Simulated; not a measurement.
Isolated molecules relaxed with PBE0-D4/def2-TZVP; ΔE leaves out vibrations. CBS: MP2 limit from def2 TZ/QZ plus the TZ coupled-cluster correction, frozen cores. DFT in def2-TZVPP. For Ge outer-core shells are correlated without core-valence functions, which leaves a few kJ/mol of doubt a bond. Scalar relativity is left out up to krypton. Each species was taken in one conformer, which may not be the lowest.

Consider the ligand exchange at the Si–N bond: `C[N]([GeH3])[SiH2]F` + CH₃NH₂ → `CN[SiH2]F` + `C[NH][GeH3]`.

`C[N]([GeH3])[SiH2]F`:

```xyz
13

C     0.670   -0.389    1.323
N     0.059   -0.126    0.025
Ge   -1.722    0.366    0.079
Si    1.019   -0.038   -1.373
F     1.783    1.364   -1.541
H     0.082   -1.114    1.896
H     0.769    0.519    1.929
H     1.671   -0.812    1.197
H    -2.498   -0.772    0.766
H    -2.193    0.584   -1.363
H    -1.876    1.653    0.911
H     2.091   -1.058   -1.291
H     0.146   -0.177   -2.560
```

CH₃NH₂:

Cartesian coordinates in Å:
```
C 0.136 -0.516 0.196
N 0.084 0.789 -0.441
H -0.759 -0.795 0.771
H 0.993 -0.555 0.873
H 0.296 -1.284 -0.564
H -0.052 1.517 0.248
H -0.697 0.843 -1.081
```

`CN[SiH2]F`:

Z-matrix (Å, degrees):
```
C
N 1 1.449
H 1 1.096 2 112.9
H 1 1.094 2 111.2 3 122.0
H 1 1.092 2 109.4 3 -119.7
Si 2 1.693 1 125.5 3 98.3
H 2 1.007 1 113.9 3 -65.7
F 6 1.606 2 114.8 1 -76.1
H 6 1.481 2 108.5 1 41.1
H 6 1.480 2 108.0 1 165.7
```

`C[NH][GeH3]`:

```xyz
10

C     0.712    0.497   -1.102
N    -0.555    0.123   -0.504
Ge   -0.558   -0.402    1.258
H     0.549    0.934   -2.092
H     1.430   -0.329   -1.213
H     1.192    1.266   -0.491
H    -1.077   -0.505   -1.099
H    -1.998   -0.801    1.611
H    -0.090    0.806    2.087
H     0.395   -1.589    1.545
```

```json
{"level": "r2SCANh-D4", "ΔE (kJ/mol)": "7.7"}
{"level": "BHLYP-D4", "ΔE (kJ/mol)": "9.5"}
{"level": "ωB97X-V", "ΔE (kJ/mol)": "8.1"}
{"level": "PBE", "ΔE (kJ/mol)": "3.8"}
{"level": "PBE0", "ΔE (kJ/mol)": "4.8"}
{"level": "RPA@PBE/def2-TZVPP", "ΔE (kJ/mol)": "13.2"}
{"level": "HF/def2-SVP", "ΔE (kJ/mol)": "4.1"}
{"level": "HF/def2-TZVPP", "ΔE (kJ/mol)": "3.0"}
```

(1) What does CCSD(T)/CBS give? (Estimate.)

(2) What do rigid-rotor, harmonic-oscillator terms from PBE0-D4/def2-TZVP frequencies (298.15 K, 1 bar) make of the CCSD(T)/CBS value? (Best estimate.)

Largest T1 diagnostic among the species: 0.012.

Answers

(1) The calculation gave: +10.9 kJ/mol. The listed levels differ from it by -3.2, -1.4, -2.8, -7.1, -6.1, 2.3, -6.8, -7.9 kJ/mol.

(2) The program gave: ΔZPE = -0.6 kJ/mol, ΔH = +9.5 kJ/mol, ΔS = 4 J/(mol·K), ΔG = +8.2 kJ/mol.

Leaving LDA and LC-ωPBE aside and taking each functional with its dispersion term where it has one, the values, not all of them listed here, spread over 3.0 kJ/mol, from B2PLYP to BHLYP-D4. The D4 term adds +5.9 kJ/mol with B3LYP and +3.3 kJ/mol with PBE0; it sums over pairs of atoms, weighted by their polarisabilities, and B3LYP, whose exchange is more repulsive, gets the larger term. In def2-TZVPP, CCSD(T) changes the Hartree–Fock value by +9.1 kJ/mol (the triples alone add +1.5 kJ/mol) and MP2 changes it by +9.8 kJ/mol.

B3LYP here is the variant with VWN-RPA as its local correlation; programs differ in this.

CCSD(T)/CBS has its own doubt, a few kJ/mol and more with outer-core shells, so smaller differences from it don't rank the levels.

Wall times of runs on species here (7 to 13 atoms): PBE0-D4/def2-TZVPP single point (4 runs), 1.1 to 11 s each on 2 threads, plus one NVIDIA H100 GPU for one of the runs; r2SCANh-D4/def2-TZVPP single point (4 runs), 1.9 to 8 s each on 2 threads, plus one NVIDIA H100 GPU for one of the runs; CCSD(T)/def2-SVP single point (4 runs), 0.6 to 11 s each on 2 threads, plus one NVIDIA H100 GPU for one of the runs; wB97X-V/def2-TZVPP single point (4 runs), 3.4 to 17 s each on 2 threads, plus one NVIDIA H100 GPU for one of the runs; LC-wPBE/def2-TZVPP single point, 16 s on one NVIDIA H100 GPU, with 2 threads; PBE0-D4/def2-TZVP vibrational analysis (4 runs), 25 s to 3.2 min each on 2 threads, plus one NVIDIA H100 GPU for one of the runs. The processor was AMD EPYC 7R13 (where recorded). Some hosts and some GPUs were shared, and the program was a development build.
